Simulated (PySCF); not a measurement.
Species: C₃H₈BrGeN.
Z-matrix (Å and degrees, GFN2-xTB geometry), rows numbered from 1:
```
C 
C   1  1.3224
C   2  1.4848  1  124.16
Ge  3  2.0245  2  110.01  1  -102.02
N   4  1.8133  3  117.53  2    61.01
Br  4  2.2827  3  107.91  2   -54.71
H   1  1.0762  2  121.83  3   178.64
H   1  1.0791  2  121.72  3    -2.83
H   2  1.0835  1  120.09  3  -177.51
H   3  1.0898  2  111.30  1    17.18
H   3  1.0896  2  110.93  1   138.33
H   4  1.5242  3  114.95  2  -173.70
H   5  1.0084  4  117.52  3    69.29
H   5  1.0110  4  117.43  3   -63.29
```

The closed-shell ground state was solved at several levels (PySCF, density fitting, gas phase). Relativistic effects, spin–orbit coupling among them, are left out although an element past zinc is present.

```tsv
level	basis functions	total energy (Eh)	HOMO (eV)	LUMO (eV)	gap (eV)	dipole (D)
B3LYP/pcJ-1 (pcSseg-1 on Br, pcSseg-1 on Ge)	270	-4824.6904	-6.81	-0.26	6.55	2.81
PBE0/pcSseg-1	190	-4823.7971	-7.07	-0.05	7.02	2.85
wB97X-D/def2-SVPD	223	-4824.4620	-8.95	1.52	10.47	2.89
```

Question: What might PBE0/def2-SVPD (223 basis functions) give for the same quantities?

Answer: Total energy -4823.6314 Eh, HOMO -7.13 eV, LUMO -0.20 eV, gap 6.93 eV, dipole 2.82 D.

Question: Over all these levels, which gives the widest orbital gap and which the narrowest?

Answer: wB97X-D/def2-SVPD (range-separated hybrid) has the widest, 10.47 eV, and B3LYP/pcJ-1 (pcSseg-1 on Br, pcSseg-1 on Ge) (global hybrid, 20 % exact exchange) the narrowest, 6.55 eV. Functional and basis both differ between the two, so the spread mixes both effects.

Question: How far do the dipole and the HOMO energy spread over the levels?

Answer: The dipole runs from 2.81 to 2.89 D (mean 2.84 D) and the HOMO from -8.95 to -6.81 eV.

One conformer stands for the species.

The pairwise dispersion term of wB97X-D wasn't added to the energies; at a given geometry it leaves orbitals and properties as they are.

Run times: 4 timed runs behind this (inputs of 14 atoms) took 32 s to 3.4 min of wall time each, on one thread of various Arm Neoverse and Intel Xeon processors. Among them: PBE0/pcSseg-1 NMR shielding, 32 s; TDDFT PBE0/def2-SVPD, 51 s; TDDFT wB97X-D/def2-SVPD, 76 s. This isn't a like-for-like benchmark. The hosts were shared, so the times are rough.
